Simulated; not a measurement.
Consider the cleavage of the Si–Si bond: `O[Si](O)(F)[SiH2]F` + `BC(=C)O` → `BC(=C)O[SiH2]F` + `O[SiH](O)F`.

Computed with an electronic-structure code on PBE0-D4/def2-TZVP structures; ΔE is electronic, products minus reactants. CCSD(T)/CBS is the MP2 limit (def2-TZVPP, def2-QZVPP) plus CCSD(T) − MP2 in def2-TZVPP, frozen cores. This one scheme is used for every species. Each species was taken in one conformer, which may not be the lowest.

```
             species  CCSD/def2-TZVPP energy (Eh)
`O[Si](O)(F)[SiH2]F`                   -930.46802
           `BC(=C)O`                   -178.91568
    `BC(=C)O[SiH2]F`                   -568.40915
        `O[SiH](O)F`                   -541.02282
```

Problem. Work out ΔE.

Solution. ΔE = (-568.40915) + (-541.02282) − (-930.46802) − (-178.91568) = -0.04827 Eh = -126.7 kJ/mol. CCSD(T)/CBS gives -122.6 kJ/mol.

Largest T1 diagnostic among the species: 0.013.

From PBE to PBE0 (25 % exact exchange), in def2-TZVPP and without D4, ΔE moves by −11.1 kJ/mol. In def2-TZVPP, CCSD(T) changes the Hartree–Fock value by +16.3 kJ/mol (the triples alone add +2.4 kJ/mol) and MP2 changes it by +7.9 kJ/mol.

Wall-clock times of runs on species here (7 to 12 atoms): PBE0-D4/def2-TZVPP single point (4 runs), 1.7 to 15 s each; PBE0-D4/def2-TZVP vibrational analysis (3 runs), 54 s to 6.5 min each. They ran on 2 to 4 threads of various AMD EPYC, Arm Neoverse and Intel Xeon processors (where recorded). Some hosts were shared, and the program was a development build.
